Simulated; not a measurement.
Reactions of CH$_{5}$BF$_{2}$Si, SMILES `CB(F)[SiH2]F`.

Computed with an electronic-structure code on PBE0-D4/def2-TZVP structures; ΔE is electronic, products minus reactants. CBS: MP2 limit from def2 TZ/QZ plus the TZ coupled-cluster correction, frozen cores. This one scheme is used for every species. Functionals use def2-TZVPP. Each species was taken in one conformer, which may not be the lowest. Close contacts that the SMILES don't draw, and that count in the energies: Al···F 2.01 Å in `CB(F)[NH][AlH2]`.

```json
{"reaction": "`CB(F)[SiH2]F` + `BCC[SiH2]Cl` → `F[SiH2]C[SiH2]Cl` + `BCB(C)F`", "PBE0-D4 (eV)": "-1.22", "CCSD/CBS(def2) (eV)": "-1.26", "CCSD(T)/CBS(def2) (eV)": "-1.26"}
{"reaction": "`CB(F)[SiH2]F` + `N=C=O` → `O=C=N[SiH2]F` + `CBF`", "PBE0-D4 (eV)": "-1.27", "CCSD/CBS(def2) (eV)": "-1.43", "CCSD(T)/CBS(def2) (eV)": "-1.39"}
{"reaction": "`CB(F)[SiH2]F` + `BC[SiH3]` → `BC([SiH3])[SiH2]F` + `CBF`", "PBE0-D4 (eV)": "-0.50", "CCSD/CBS(def2) (eV)": "-0.57", "CCSD(T)/CBS(def2) (eV)": "-0.58"}
{"reaction": "`CB(F)[SiH2]F` + NH₃ → `N[SiH2]F` + `CBF`", "PBE0-D4 (eV)": "-0.97", "CCSD/CBS(def2) (eV)": "-1.09", "CCSD(T)/CBS(def2) (eV)": "-1.07"}
{"reaction": "`CB(F)[SiH2]F` + `NCF` → `CB(F)C(N)F` + `F[SiH3]`", "PBE0-D4 (eV)": "-0.11", "CCSD/CBS(def2) (eV)": "-0.18", "CCSD(T)/CBS(def2) (eV)": "-0.17"}
{"reaction": "`CB(F)[SiH2]F` + PH₃ → `F[SiH2]P` + `CBF`", "PBE0-D4 (eV)": "-0.50", "CCSD/CBS(def2) (eV)": "-0.51", "CCSD(T)/CBS(def2) (eV)": "-0.52"}
{"reaction": "`CB(F)[SiH2]F` + `[NH2][AlH2]` → `CB(F)[NH][AlH2]` + `F[SiH3]`", "PBE0-D4 (eV)": "-1.48", "CCSD/CBS(def2) (eV)": "-1.57", "CCSD(T)/CBS(def2) (eV)": "-1.58"}
{"reaction": "`CB(F)[SiH2]F` + `COC(C)=O` → `CC(=O)O[SiH2]F` + `CB(C)F`", "PBE0-D4 (eV)": "-2.21", "CCSD/CBS(def2) (eV)": "-2.37", "CCSD(T)/CBS(def2) (eV)": "-2.35"}
{"reaction": "`CB(F)[SiH2]F` + `CC[SiH](O)O` → `CB(C)[SiH2]F` + `O[SiH](O)CF`", "PBE0-D4 (eV)": "2.02", "CCSD/CBS(def2) (eV)": "2.08", "CCSD(T)/CBS(def2) (eV)": "2.09"}
{"reaction": "`CB(F)[SiH2]F` + NH₃ → `CB(N)F` + `F[SiH3]`", "PBE0-D4 (eV)": "-1.56", "CCSD/CBS(def2) (eV)": "-1.63", "CCSD(T)/CBS(def2) (eV)": "-1.62"}
```

Largest T1 diagnostic: 0.018, for `N=C=O`.

Wall times of runs on species here (4 to 13 atoms): PBE0-D4/def2-TZVPP single point (25 runs), 0.46 to 5.5 s each on 2 to 4 threads; PBE0-D4/def2-TZVP relaxation (25 runs), 2.4 to 74 s each on 2 to 4 threads; CCSD(T)/def2-TZVPP single point (25 runs), 1 s to 7.8 min each on 2 to 4 threads, plus one NVIDIA H100 GPU for one of the runs; PBE0-D4/def2-TZVP vibrational analysis (21 runs), 7.5 s to 8.7 min each on 2 to 4 threads. They ran on various AMD EPYC, Arm Neoverse and Intel Xeon processors (where recorded). Some hosts and some GPUs were shared with other jobs. The program was a development build.
